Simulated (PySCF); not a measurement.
Ga(H)2(F)(OH2) (FGaH4O), SMILES O.[F][GaH2] (of its parts, which are bonded in the computed structure), neutral, multiplicity 1. Atoms are numbered in the order given.

```xyz
7

Ga     0.3561    -0.4289    -0.0501
H      0.6090    -1.2289     1.2703
H      1.2515    -0.2025    -1.3221
F     -1.4307    -0.2269    -0.4170
O      0.0539     1.6230     0.6246
H     -0.8918     1.5187     0.3586
H      0.4360     2.2674     0.0016
```

Coordinates come from a PBE-D3(BJ)/def2-TZVP optimisation.

All values below come from PySCF with PBE0/pcSseg-1.

GIAO shieldings, no solvent; atoms listed in one row are averaged. δ = σ(ref) − σ: ¹H against TMS (σ = 31.56 ppm); ¹⁹F against CFCl3 (σ = 167.2 ppm); ¹⁷O against H2O (σ = 334.2 ppm), references at their B3LYP-D3(BJ)/def2-TZVP geometries, non-relativistic.

| nucleus | atoms | count | δ (ppm) |
|---|---|---|---|
| ¹H | H2, H3 | 2 | 5.26 |
| ¹H | H6 | 1 | 4.31 |
| ¹H | H7 | 1 | 3.27 |
| ¹⁹F | F4 | 1 | -177.4 |
| ¹⁷O | O5 | 1 | 50.1 |
